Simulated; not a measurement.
Reactions of `[CH3][GeH2][C]#N`.

Gas-phase electronic energies from the program, PBE0-D4/def2-TZVP geometries. CCSD(T)/CBS adds triple-zeta CCSD(T) − MP2 to the extrapolated MP2 energy (def2 sets, frozen cores). This one scheme is used for every species. Functionals use def2-TZVPP. B3LYP here is the variant with VWN-RPA as its local correlation; programs differ in this. For Ge outer-core shells are correlated without core-valence functions, which leaves a few kJ/mol of doubt a bond. Scalar relativity is left out up to krypton. Each species was taken in one conformer, which may not be the lowest.

| reaction | CCSD(T)/CBS(def2) (kJ/mol) |
| --- | --- |
| `[CH3][GeH2][C]#N` + `N=CO` → `[CH3][GeH2]/[N]=C\O` + `C#N` | 32 |
| `[CH3][GeH2][C]#N` + `C[SiH2]O` → `C[SiH2][O][GeH2][CH3]` + `C#N` | ? |
| `[CH3][GeH2][C]#N` + `C[Si](N)(O)F` → `CO[Si](C)(N)F` + `N#[C][GeH3]` | ? |
| `[CH3][GeH2][C]#N` + `C=N` → `C=NC#N` + `[CH3][GeH3]` | ? |
| `[CH3][GeH2][C]#N` + H₂ → `[CH3][GeH3]` + `C#N` | 13 |
| `[CH3][GeH2][C]#N` + `C[Si](O)(O)F` → `CO[Si](C)(O)F` + `N#[C][GeH3]` | 96 |
| `[CH3][GeH2][C]#N` + `CCO` → `N#CCCO` + `[CH3][GeH3]` | 44 |
| `[CH3][GeH2][C]#N` + `CCCOC` → `[CH3][GeH2][CH3]` + `COCCC#N` | 18 |
| `[CH3][GeH2][C]#N` + `O=CO` → `[CH3][GeH2][O]C=O` + `C#N` | -13 |

(1) Fill in the missing values. (An estimate is asked.)

Largest T1 diagnostic: 0.016, for `C=NC#N`.

## Answers

(1) Computed: `[CH3][GeH2][C]#N` + `C[SiH2]O` → `C[SiH2][O][GeH2][CH3]` + `C#N`: -14.4 kJ/mol; `[CH3][GeH2][C]#N` + `C[Si](N)(O)F` → `CO[Si](C)(N)F` + `N#[C][GeH3]`: +95.5 kJ/mol; `[CH3][GeH2][C]#N` + `C=N` → `C=NC#N` + `[CH3][GeH3]`: +78.6 kJ/mol.

Wall times of runs on species here (2 to 15 atoms): PBE0-D4/def2-TZVPP single point (22 runs), 0.05 to 6.5 s each on 2 to 4 threads, plus one NVIDIA H100 GPU for 3 of the runs; PBE0-D4/def2-TZVP vibrational analysis (17 runs), 0.15 s to 4.5 min each on 2 to 4 threads, plus one NVIDIA H100 GPU for one of the runs. They ran on various AMD EPYC, Arm Neoverse and Intel Xeon processors (where recorded). Some hosts and some GPUs were shared, and the program was a development build.
